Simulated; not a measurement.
Reactions of C$_{5}$H$_{6}$O (`C#CCOC=C`).

Isolated molecules relaxed with PBE0-D4/def2-TZVP; ΔE leaves out vibrations. CCSD(T)/CBS is the MP2 limit (def2-TZVPP, def2-QZVPP) plus CCSD(T) − MP2 in def2-TZVPP, frozen cores. This one scheme is used for every species. DFT in def2-TZVPP. Elements past krypton have def2 core potentials. For Sn outer-core shells are correlated without core-valence functions, which leaves a few kJ/mol of doubt a bond. One conformer a species, not always the lowest.

| reaction | CCSD(T)/CBS(def2) (eV) |
| --- | --- |
| `C#CCOC=C` + `CCF` → `C#CCCF` + `C=COC` | -0.02 |
| `C#CCOC=C` + `[NH2][SnH3]` → `C#C[NH][SnH3]` + `C=COC` | 0.16 |
| `C#CCOC=C` + H₂ → `C=C` + `C#CCO` | -0.71 |
| `C#CCOC=C` + H₂ → `C=COC` + `C#C` | ? |
| `C#CCOC=C` + `BNC` → `BN(C)C=C` + `C#CCO` | -0.23 |

(1) Fill in the missing values. (Estimate.)

Largest T1 diagnostic: 0.014, for `C#C[NH][SnH3]`.

Answers

(1) The calculation gave: `C#CCOC=C` + H₂ → `C=COC` + `C#C`: -0.50 eV.

Wall-clock times of runs on species here: PBE0-D4/def2-TZVP vibrational analysis (12 runs), 0.15 s to 2.9 min each. They ran on 2 to 4 threads of various AMD EPYC, Arm Neoverse and Intel Xeon processors (where recorded). Some shared hosts; development build.
